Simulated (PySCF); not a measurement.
Record of a relaxation.

Species: C2F6Te.
Bonds: F1–C2, C2–F3, C2–F4, C2–Te5, Te5–C6, C6–F7, C6–F8, C6–F9.

Computed by this run: PBE0-D3(BJ)/def2-SVP geometry optimisation, gas phase, def2 core potentials past Kr in PySCF; density fitting, grid level 1; the optimiser is geomeTRIC in internal coordinates, started from a GFN2-xTB structure with every atom displaced at random (about 0.01 Å). The frame can shift and turn from step to step; on so coarse a grid that alone can change the energy by a few meV, and forces under 0.02 eV/Å are noise.

Step 0: E = -25636.3058 eV, largest atomic force 0.931 eV/Å
```
atom  x, y, z in Å  |  force x, y, z in eV/Å
F1     -1.025    1.133    0.889   -0.318   0.102  -0.392
C2     -1.491    0.412   -0.131   -0.021   0.226   0.246
F3     -2.714    0.857   -0.475    0.852  -0.274   0.254
F4     -1.581   -0.832    0.307   -0.278  -0.143  -0.134
Te5    -0.152    0.523   -1.872   -0.077   0.086   0.013
C6      1.476   -0.378   -0.717    0.360  -0.159   0.688
F7      1.773    0.318    0.380   -0.360   0.023  -0.115
F8      1.197   -1.617   -0.339   -0.301  -0.019   0.044
F9      2.576   -0.432   -1.445    0.142   0.159  -0.605
```

Step 1: E = -25636.3368 eV, largest atomic force 0.450 eV/Å
```
atom  x, y, z in Å  |  force x, y, z in eV/Å
F1     -1.249    1.263    0.800    0.108   0.070   0.173
C2     -1.493    0.408   -0.171   -0.190  -0.149  -0.380
F3     -2.677    0.705   -0.707   -0.125   0.086   0.057
F4     -1.570   -0.809    0.345    0.144   0.025   0.066
Te5    -0.068    0.530   -1.830    0.070  -0.001   0.075
C6      1.523   -0.385   -0.633   -0.286   0.013  -0.250
F7      1.749    0.294    0.479    0.133  -0.058  -0.008
F8      1.219   -1.632   -0.304    0.155   0.048   0.047
F9      2.624   -0.391   -1.383   -0.009  -0.035   0.220
```

Step 2: E = -25636.3464 eV, largest atomic force 0.159 eV/Å
```
atom  x, y, z in Å  |  force x, y, z in eV/Å
F1     -1.219    1.252    0.793    0.039   0.119   0.053
C2     -1.498    0.410   -0.186   -0.116  -0.030  -0.105
F3     -2.695    0.723   -0.685    0.098  -0.051   0.113
F4     -1.552   -0.807    0.333   -0.029  -0.026  -0.061
Te5    -0.076    0.529   -1.844    0.084  -0.029   0.021
C6      1.509   -0.386   -0.636    0.082  -0.086   0.030
F7      1.743    0.292    0.475   -0.066   0.114   0.084
F8      1.223   -1.632   -0.293   -0.078  -0.033  -0.028
F9      2.624   -0.397   -1.360   -0.013   0.022  -0.108
```

Step 3: E = -25636.3500 eV, largest atomic force 0.113 eV/Å
```
atom  x, y, z in Å  |  force x, y, z in eV/Å
F1     -1.189    1.248    0.791    0.017   0.033   0.011
C2     -1.488    0.410   -0.189   -0.086   0.022  -0.042
F3     -2.690    0.733   -0.665    0.086  -0.035   0.065
F4     -1.543   -0.810    0.322   -0.024  -0.011  -0.018
Te5    -0.072    0.524   -1.853   -0.008   0.013  -0.040
C6      1.498   -0.388   -0.635    0.030  -0.032   0.024
F7      1.722    0.300    0.474   -0.014   0.006   0.025
F8      1.205   -1.632   -0.290   -0.004   0.009   0.000
F9      2.615   -0.402   -1.357    0.002  -0.006  -0.026
```

Step 4: E = -25636.3510 eV, largest atomic force 0.046 eV/Å
```
atom  x, y, z in Å  |  force x, y, z in eV/Å
F1     -1.160    1.247    0.790    0.010  -0.027  -0.013
C2     -1.482    0.415   -0.189   -0.032   0.032   0.009
F3     -2.687    0.751   -0.643    0.021   0.009  -0.007
F4     -1.546   -0.808    0.314    0.011  -0.005   0.019
Te5    -0.076    0.518   -1.864   -0.005  -0.006   0.004
C6      1.492   -0.393   -0.637   -0.005   0.004   0.016
F7      1.710    0.300    0.471    0.005  -0.019  -0.032
F8      1.196   -1.636   -0.288    0.002   0.013  -0.010
F9      2.610   -0.412   -1.357   -0.009  -0.002   0.015
```

Step 5: E = -25636.3513 eV, largest atomic force 0.040 eV/Å
```
atom  x, y, z in Å  |  force x, y, z in eV/Å
F1     -1.137    1.245    0.792   -0.005  -0.021  -0.011
C2     -1.478    0.420   -0.186    0.027   0.020   0.022
F3     -2.681    0.770   -0.629   -0.011   0.012  -0.013
F4     -1.549   -0.804    0.315   -0.002  -0.001   0.016
Te5    -0.080    0.512   -1.869   -0.012  -0.005  -0.003
C6      1.486   -0.399   -0.641   -0.007   0.021   0.002
F7      1.705    0.297    0.465    0.007  -0.020  -0.021
F8      1.188   -1.640   -0.289    0.003   0.000  -0.002
F9      2.605   -0.420   -1.361    0.001  -0.007   0.009
```

Step 6: E = -25636.3514 eV, largest atomic force 0.095 eV/Å
```
atom  x, y, z in Å  |  force x, y, z in eV/Å
F1     -1.094    1.247    0.801   -0.010   0.002  -0.002
C2     -1.471    0.434   -0.175    0.086  -0.019   0.035
F3     -2.670    0.813   -0.598   -0.058   0.019  -0.026
F4     -1.564   -0.789    0.326   -0.004   0.007   0.000
Te5    -0.093    0.500   -1.876   -0.019  -0.003   0.006
C6      1.477   -0.413   -0.654   -0.004   0.028  -0.021
F7      1.704    0.284    0.449    0.006  -0.004   0.003
F8      1.175   -1.652   -0.299   -0.004  -0.023   0.008
F9      2.593   -0.441   -1.378    0.007  -0.007  -0.004
```

Step 7: E = -25636.3513 eV, largest atomic force 0.093 eV/Å
```
atom  x, y, z in Å  |  force x, y, z in eV/Å
F1     -1.064    1.255    0.811   -0.015   0.013   0.008
C2     -1.465    0.448   -0.160    0.082  -0.041   0.018
F3     -2.661    0.846   -0.573   -0.059   0.015  -0.009
F4     -1.572   -0.774    0.343   -0.007   0.020  -0.004
Te5    -0.106    0.492   -1.877   -0.001   0.000   0.001
C6      1.471   -0.427   -0.668   -0.002   0.013  -0.033
F7      1.710    0.268    0.433    0.003   0.011   0.018
F8      1.165   -1.664   -0.311   -0.005  -0.025   0.010
F9      2.580   -0.461   -1.401    0.004  -0.005  -0.009
```

Step 8: E = -25636.3514 eV, largest atomic force 0.044 eV/Å
```
atom  x, y, z in Å  |  force x, y, z in eV/Å
F1     -1.067    1.258    0.813   -0.004   0.014   0.002
C2     -1.465    0.450   -0.157    0.033  -0.026   0.012
F3     -2.662    0.847   -0.572   -0.022   0.004  -0.003
F4     -1.573   -0.771    0.348    0.000   0.012  -0.005
Te5    -0.108    0.493   -1.875   -0.003   0.003   0.004
C6      1.472   -0.429   -0.671   -0.001  -0.002  -0.020
F7      1.715    0.265    0.430    0.000   0.008   0.011
F8      1.166   -1.666   -0.314   -0.002  -0.010   0.006
F9      2.580   -0.463   -1.406   -0.002  -0.003  -0.006
```

Step 9: E = -25636.3514 eV, largest atomic force under 0.02 eV/Å
```
atom  x, y, z in Å  |  force x, y, z in eV/Å
F1     -1.065    1.265    0.816    0.000   0.005  -0.001
C2     -1.462    0.453   -0.151   -0.010  -0.004  -0.001
F3     -2.662    0.849   -0.565    0.006  -0.005   0.007
F4     -1.569   -0.767    0.356    0.004   0.007   0.003
Te5    -0.112    0.494   -1.873    0.004   0.004  -0.001
C6      1.470   -0.432   -0.677    0.000  -0.015  -0.005
F7      1.719    0.260    0.425    0.000   0.006   0.001
F8      1.163   -1.670   -0.319    0.000   0.003  -0.001
F9      2.575   -0.468   -1.416   -0.004  -0.001  -0.002
```

Problem. Summarise the path.

Solution. The energy falls by 4.40 kJ/mol from step 0 to step 9; nine tenths of that is first reached at step 3. It never rises by more than 0.2 meV. The largest force goes from 0.931 to under 0.02 eV/Å. Among the bonds C2–F3 changes most, from 1.347 to 1.329 Å; the atoms move by 0.057 Å rms after alignment.

Problem. Follow the three bonds and two angles with the largest change from start to end.

Solution. 
```
step  E above end (kJ/mol)  largest force (eV/Å)  C2–F3 (Å)  C2–Te5 (Å)  C6–F9 (Å)  Te5–C6–F9 (°)  F7–C6–F9 (°)
   0                  4.40                 0.931      1.347       2.200      1.321          110.2         106.9
   1                  1.41                 0.450      1.333       2.190      1.332          107.1         109.6
   2                  0.49                 0.159      1.335       2.188      1.330          108.0         108.3
   3                  0.14                 0.113      1.333       2.188      1.330          107.8         108.6
   4                  0.04                 0.046      1.330       2.190      1.330          107.7         108.8
   5                  0.01                 0.040      1.329       2.190      1.330          107.7         108.7
   6                  0.00                 0.095      1.327       2.191      1.330          107.8         108.7
   7                  0.01                 0.093      1.327       2.190      1.330          107.9         108.7
   8                  0.00                 0.044      1.328       2.190      1.330          107.9         108.7
   9                  0.00            under 0.02      1.329       2.189      1.330          107.9         108.7
```

The cost below is that of the whole optimisation. Time: 2.4 min wall; peak memory 0.60 GiB. Hardware: one thread of an Intel Xeon Platinum 8259CL at 2.50 GHz (shared host).
